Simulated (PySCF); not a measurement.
## Calculated NMR data

- GFN2-xTB geometry
- PBE0/pcSseg-1 with gauge-including orbitals
- program: PySCF
- non-relativistic Hamiltonian, single conformer, rapidly exchanging positions averaged, gas phase

Referencing at the same level of theory: TMS for 1H (σref 31.72) and 13C (σref 186.93). Splittings of carbon signals by F and P are missing where no couplings were computed. Where no couplings were computed, multiplicities follow the n + 1 count of equivalent neighbours, and m marks all less simple cases (inequivalent or close neighbours, rings, F or P nearby). Shifts are as computed. Against solution values, carbons near 30 ppm lie about +3 ppm off and those near 130 ppm about +5 ppm. Of 1211 compounds with measured shifts, 218 miss one by over three times the rms of a fit or turn the order of signals round; such compounds aren't used in these exercises. OH and NH positions are gas-phase values without hydrogen bonding to other molecules.

**1.** `CC(C)(CF)O[SiH2]O`, C4H11FO2Si. 1H NMR (500 MHz, computed): δ 5.07 (s, 2H), 4.48 (m, 2H), 1.44 (br s, 1H), 1.39 (s, 6H). 13C{1H} NMR (computed): δ 91.7 (CH2), 74.5 (C), 29.3 (CH3).

**2.** SMILES CO[Si](F)(OC)OC(C)=O, C4H9FO4Si. 1H NMR (500 MHz, computed): δ 4.08 (s, 6H), 2.12 (s, 3H). 13C{1H} NMR (computed): δ 174.5, 54.0, 24.2.

Run times: of two timed runs behind this (PBE0/pcSseg-1 NMR shielding; inputs of 19 atoms), the shorter needed 47 s of wall time and the longer 63 s, on one thread of Arm Neoverse V1. The hosts were shared with other jobs, which can slow a run.
